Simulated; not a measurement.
**Nudged elastic band run: CH5BFN**

Input:

```yaml
crystal:
  periodic: [false, false, false]
  atoms:
    - { symbol: C, position_ang: [-0.204345, 0.940703, -0.646777] }
    - { symbol: "N", position_ang: [0.223726, -0.396692, -0.26988] }
    - { symbol: B, position_ang: [0.137284, -0.943039, 0.99986] }
    - { symbol: F, position_ang: [0.586934, -2.22852, 1.201018] }
    - { symbol: H, position_ang: [-0.978216, 0.909855, -1.409698] }
    - { symbol: H, position_ang: [-0.60842, 1.444479, 0.223299] }
    - { symbol: H, position_ang: [0.625852, 1.531997, -1.025022] }
    - { symbol: H, position_ang: [0.611961, -0.950862, -1.011577] }
    - { symbol: H, position_ang: [-0.306276, -0.354321, 1.921577] }
basis:
  gaussian: { orbitals: "6-31G" }
hamiltonian:
  xc: { name: BHLYP }
neb:
  order_check: false
  images: 5
  f_tol: 0.05
  max_iterations: 60
  final_atoms:
    - { symbol: C, position_ang: [-0.7383692, 0.42380593, -0.2297981] }
    - { symbol: "N", position_ang: [0.73860561, 0.13471412, -0.49252726] }
    - { symbol: B, position_ang: [-0.06951887, -0.5011007, 0.82584644] }
    - { symbol: F, position_ang: [-0.23319618, -1.89174216, 0.69915418] }
    - { symbol: H, position_ang: [-1.36657867, 0.01726246, -1.00635713] }
    - { symbol: H, position_ang: [-0.92221367, 1.46807444, -0.03881548] }
    - { symbol: H, position_ang: [1.39774978, 0.88200382, -0.38413748] }
    - { symbol: H, position_ang: [0.9516561, -0.48161835, -1.25553711] }
    - { symbol: H, position_ang: [0.33036508, -0.09779957, 1.86497194] }
  initial_path:
    images:
      - { positions_ang: [[-0.204345, 0.940703, -0.646777], [0.223726, -0.396692, -0.26988], [0.137284, -0.943039, 0.99986], [0.586934, -2.22852, 1.201018], [-0.978216, 0.909855, -1.409698], [-0.60842, 1.444479, 0.223299], [0.625852, 1.531997, -1.025022], [0.611961, -0.950862, -1.011577], [-0.306276, -0.354321, 1.921577]] }
      - { positions_ang: [[-0.27275917, 0.88766002, -0.67858098], [0.36936904, -0.2325337, -0.23427961], [0.13833434, -0.89271549, 0.98931606], [0.16167595, -2.10213905, 1.03730995], [-1.05712897, 0.64480714, -1.33711182], [-0.71924945, 1.46309268, 0.1497751], [0.69293207, 1.4344487, -0.95034818], [0.77417598, -0.80500759, -0.97687307], [0.00115021, -0.44401272, 1.98359255]] }
      - { positions_ang: [[-0.34117333, 0.83461705, -0.71038495], [0.51501209, -0.0683754, -0.19867922], [0.13938467, -0.84239198, 0.97877212], [-0.2635821, -1.9757581, 0.8736019], [-1.13604193, 0.37975929, -1.26452564], [-0.83007891, 1.48170635, 0.0762512], [0.76001214, 1.33690041, -0.87567437], [0.93639096, -0.65915319, -0.94216914], [0.30857641, -0.53370443, 2.04560811]] }
      - { positions_ang: [[-0.4095875, 0.78157407, -0.74218893], [0.66065513, 0.0957829, -0.16307884], [0.14043501, -0.79206848, 0.96822817], [-0.68884015, -1.84937714, 0.70989385], [-1.2149549, 0.11471143, -1.19193946], [-0.94090836, 1.50032003, 0.00272729], [0.82709221, 1.23935211, -0.80100055], [1.09860594, -0.51329878, -0.90746521], [0.61600262, -0.62339615, 2.10762366]] }
      - { positions_ang: [[-0.5191814, 0.66231803, -0.57139198], [0.68663863, 0.10875998, -0.27289498], [0.07045039, -0.69507922, 0.9207676], [-0.53695883, -1.86349881, 0.70631396], [-1.26549616, 0.08222844, -1.13007868], [-0.9346768, 1.4895715, -0.0111203], [1.0173114, 1.12023601, -0.66204619], [1.04962266, -0.50273864, -1.02348918], [0.52079011, -0.44819729, 2.02673975]] }
      - { positions_ang: [[-0.6287753, 0.54306198, -0.40059504], [0.71262212, 0.12173705, -0.38271112], [0.00046576, -0.59808996, 0.87330702], [-0.3850775, -1.87762048, 0.70273407], [-1.31603741, 0.04974545, -1.06821791], [-0.92844523, 1.47882297, -0.02496789], [1.20753059, 1.00111992, -0.52309184], [1.00063938, -0.4921785, -1.13951314], [0.4255776, -0.27299843, 1.94585584]] }
      - { positions_ang: [[-0.7383692, 0.42380593, -0.2297981], [0.73860561, 0.13471412, -0.49252726], [-0.06951887, -0.5011007, 0.82584644], [-0.23319618, -1.89174216, 0.69915418], [-1.36657867, 0.01726246, -1.00635713], [-0.92221367, 1.46807444, -0.03881548], [1.39774978, 0.88200382, -0.38413748], [0.9516561, -0.48161835, -1.25553711], [0.33036508, -0.09779957, 1.86497194]] }
```

Launched with:

```bash
$ dft run input.yaml --threads 1 --pin off --max-ram 2048MiB --backend cpu --events-out ev --progress --plain --runs-dir out
```

Output, in part (warnings, iteration lines, the closing report on the highest movable image, with atoms numbered from 0):

```
NEB end point (image 0): max|allowed force component| = 1.555e-2 eV/Å (the criterion of neb.relax_end_points is 1.000e-2)
NEB end point (image 6): max|allowed force component| = 1.081e-2 eV/Å (the criterion of neb.relax_end_points is 1.000e-2)
NEB iter   1: max|band force component| = 9.743e0 eV/Å  barrier→ = 6.0575 eV  barrier← = 4.6177 eV  Δτ_max = 0.1984 Å  (162 SCF iters)
NEB iter   2: max|band force component| = 4.679e0 eV/Å  barrier→ = 5.4525 eV  barrier← = 4.0128 eV  Δτ_max = 0.1989 Å  (144 SCF iters)
NEB iter   3: max|band force component| = 2.470e0 eV/Å  barrier→ = 5.5200 eV  barrier← = 4.0803 eV  Δτ_max = 0.1575 Å  (146 SCF iters)
NEB iter   4: max|band force component| = 1.314e0 eV/Å  barrier→ = 5.4476 eV  barrier← = 4.0079 eV  Δτ_max = 0.0826 Å  (129 SCF iters)
NEB iter   5: max|band force component| = 7.713e-1 eV/Å  barrier→ = 5.3158 eV  barrier← = 3.8761 eV  Δτ_max = 0.2000 Å  (123 SCF iters)
NEB iter   6: max|band force component| = 1.230e0 eV/Å  barrier→ = 4.8400 eV  barrier← = 3.4003 eV  Δτ_max = 0.0992 Å  (131 SCF iters)
NEB iter   7: max|band force component| = 9.470e-1 eV/Å  barrier→ = 4.6274 eV  barrier← = 3.1877 eV  Δτ_max = 0.0991 Å  (130 SCF iters)
NEB iter   8: max|band force component| = 9.553e-1 eV/Å  barrier→ = 4.4698 eV  barrier← = 3.0300 eV  Δτ_max = 0.0989 Å  (129 SCF iters)
NEB iter   9: max|band force component| = 9.410e-1 eV/Å  barrier→ = 4.3489 eV  barrier← = 2.9092 eV  Δτ_max = 0.0994 Å  (129 SCF iters)
NEB iter  10: max|band force component| = 8.395e-1 eV/Å  barrier→ = 4.4875 eV  barrier← = 3.0477 eV  Δτ_max = 0.1002 Å  (128 SCF iters)
NEB iter  11: max|band force component| = 8.476e-1 eV/Å  barrier→ = 4.6546 eV  barrier← = 3.2149 eV  Δτ_max = 0.1050 Å  (134 SCF iters)
NEB iter  12: max|band force component| = 8.715e-1 eV/Å  barrier→ = 4.7127 eV  barrier← = 3.2730 eV  Δτ_max = 0.0496 Å  (132 SCF iters)
NEB iter  13: max|band force component| = 5.108e-1 eV/Å  barrier→ = 4.6545 eV  barrier← = 3.2148 eV  Δτ_max = 0.0329 Å  (125 SCF iters)
NEB iter  14: max|band force component| = 4.946e-1 eV/Å  barrier→ = 4.6508 eV  barrier← = 3.2110 eV  CI = image 3  Δτ_max = 0.0489 Å  (125 SCF iters)
NEB iter  15: max|band force component| = 2.560e-1 eV/Å  barrier→ = 4.6467 eV  barrier← = 3.2070 eV  CI = image 3  Δτ_max = 0.0497 Å  (121 SCF iters)
NEB iter  16: max|band force component| = 2.915e-1 eV/Å  barrier→ = 4.6272 eV  barrier← = 3.1874 eV  CI = image 3  Δτ_max = 0.0495 Å  (121 SCF iters)
NEB iter  17: max|band force component| = 3.269e-1 eV/Å  barrier→ = 4.6092 eV  barrier← = 3.1695 eV  CI = image 3  Δτ_max = 0.0990 Å  (122 SCF iters)
NEB iter  18: max|band force component| = 4.202e-1 eV/Å  barrier→ = 4.5693 eV  barrier← = 3.1296 eV  CI = image 3  Δτ_max = 0.0495 Å  (130 SCF iters)
NEB iter  19: max|band force component| = 2.938e-1 eV/Å  barrier→ = 4.5537 eV  barrier← = 3.1139 eV  CI = image 3  Δτ_max = 0.0496 Å  (125 SCF iters)
NEB iter  20: max|band force component| = 2.576e-1 eV/Å  barrier→ = 4.5385 eV  barrier← = 3.0987 eV  CI = image 3  Δτ_max = 0.0496 Å  (122 SCF iters)
NEB iter  21: max|band force component| = 2.338e-1 eV/Å  barrier→ = 4.5252 eV  barrier← = 3.0854 eV  CI = image 3  Δτ_max = 0.0495 Å  (123 SCF iters)
NEB iter  22: max|band force component| = 2.225e-1 eV/Å  barrier→ = 4.5136 eV  barrier← = 3.0739 eV  CI = image 3  Δτ_max = 0.0496 Å  (124 SCF iters)
NEB iter  23: max|band force component| = 2.822e-1 eV/Å  barrier→ = 4.5042 eV  barrier← = 3.0644 eV  CI = image 3  Δτ_max = 0.0248 Å  (125 SCF iters)
NEB iter  24: max|band force component| = 2.209e-1 eV/Å  barrier→ = 4.5002 eV  barrier← = 3.0605 eV  CI = image 3  Δτ_max = 0.0497 Å  (124 SCF iters)
NEB iter  25: max|band force component| = 2.507e-1 eV/Å  barrier→ = 4.4943 eV  barrier← = 3.0546 eV  CI = image 3  Δτ_max = 0.0248 Å  (121 SCF iters)
NEB iter  26: max|band force component| = 1.531e-1 eV/Å  barrier→ = 4.4925 eV  barrier← = 3.0527 eV  CI = image 3  Δτ_max = 0.0501 Å  (124 SCF iters)
NEB iter  27: max|band force component| = 4.474e-1 eV/Å  barrier→ = 4.4922 eV  barrier← = 3.0524 eV  CI = image 3  Δτ_max = 0.0249 Å  (123 SCF iters)
NEB iter  28: max|band force component| = 1.112e-1 eV/Å  barrier→ = 4.4923 eV  barrier← = 3.0525 eV  CI = image 3  Δτ_max = 0.0466 Å  (121 SCF iters)
NEB iter  29: max|band force component| = 2.438e-1 eV/Å  barrier→ = 4.4914 eV  barrier← = 3.0517 eV  CI = image 3  Δτ_max = 0.0233 Å  (121 SCF iters)
NEB iter  30: max|band force component| = 3.394e-2 eV/Å  barrier→ = 4.4914 eV  barrier← = 3.0517 eV  CI = image 3  Δτ_max = 0.0000 Å  (240 SCF iters)
Total energy: -5995.21881521 eV, -220.3202277537 hartree
Atom 0 at    -0.469571     1.364520    -0.744409 Å, force     0.009968    -0.008543     0.012282 eV/Å
Atom 1 at     0.519970    -0.314604    -0.280943 Å, force    -0.006931    -0.035075    -0.006072 eV/Å
Atom 2 at     0.304340    -0.860103     0.994639 Å, force     0.011861     0.013505     0.001093 eV/Å
Atom 3 at     0.291926    -2.220865     1.143522 Å, force    -0.004526    -0.003946    -0.001655 eV/Å
Atom 4 at    -0.950686     0.974028    -1.642528 Å, force    -0.002894    -0.000726    -0.002864 eV/Å
Atom 5 at    -1.172767     1.350224     0.089099 Å, force    -0.005732     0.006979    -0.005069 eV/Å
Atom 6 at     0.781599     0.751652    -0.438143 Å, force    -0.002516     0.023102     0.004127 eV/Å
Atom 7 at     0.655431    -0.900190    -1.085843 Å, force     0.001799     0.003529    -0.000087 eV/Å
Atom 8 at     0.128258    -0.191061     1.947407 Å, force    -0.001030     0.001175    -0.001754 eV/Å
Dipole moment:    -0.122447     0.020481    -0.257593 e Å
```

The run converged. Neighbouring images differ by up to 2.5 eV, so the band resolves the path poorly. A vibrational analysis at the climbing image gives one clearly imaginary mode, 796i cm⁻¹: a first-order saddle point. The orbitals stay closed-shell, which can raise the energy where a bond breaks towards radicals; this wasn't checked here. Limits of this set-up: no polarisation functions.

Final band (atoms are numbered from 1 in the order of the input):

| image | path coordinate (Å) | energy (kcal/mol) | C1–H7 (Å) | C1–B3 (Å) | N2–H7 (Å) |
| --- | --- | --- | --- | --- | --- |
| 0 | 0.00 | 0.0 | 1.09 | 2.53 | 2.11 |
| 1 | 0.63 | 0.8 | 1.08 | 2.52 | 2.10 |
| 2 | 1.25 | 45.5 | 1.08 | 2.61 | 1.63 |
| 3 | 1.88 | 103.6 | 1.43 | 2.93 | 1.11 |
| 4 | 2.77 | 99.0 | 2.04 | 2.83 | 1.00 |
| 5 | 3.66 | 67.3 | 2.15 | 1.94 | 1.00 |
| 6 | 4.56 | 33.2 | 2.19 | 1.55 | 1.00 |

Run time: 96 s on 1 thread of AMD EPYC 9R45 96-Core Processor (Zen 5), on a shared host, peak memory 0.12 GiB.
